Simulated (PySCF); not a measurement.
## Ionising AtBr

r²SCAN; basis At cc-pVDZ-PP with ECP60, Br cc-pVDZ-PP with ECP10; scalar-relativistic core potentials; PySCF 2.14. Neutral (UKS): singlet (closed shell), Re = 2.602 Å, ωe = 234 cm⁻¹, De = 1.99 eV, HOMO -6.56 eV, LUMO -4.68 eV.

AtBr⁺ (UKS): doublet (π ↑), Re = 2.517 Å, ωe = 263 cm⁻¹. The energies at the minima are -679.32227 hartree for AtBr and -678.96967 for AtBr⁺.

(1) Work out the adiabatic ionisation energy, without and with harmonic zero-point energies (1 hartree = 27.2114 eV, 1 eV = 8065.5 cm⁻¹), and the change of the bond length.

Spin–orbit coupling is left out, which matters for elements this heavy, above all for dissociation energies. States were picked by a PBE0 search and need not be the measured ground states.

## Answers

(1) At r²SCAN: 0.35260 hartree = 9.595 eV between the minima; the zero-point term (263.0 − 234.0)/2 cm⁻¹ = +0.002 eV makes it 9.597 eV. Re changes by -8.5 pm against the neutral. Minus the HOMO energy is 6.56 eV, -3.03 eV from the value between the minima; self-interaction puts the Kohn–Sham level too high, less so with exact exchange. The electron leaves a π orbital, and the shorter bond of the ion fits an antibonding orbital, or a change in how ionic the bond is.
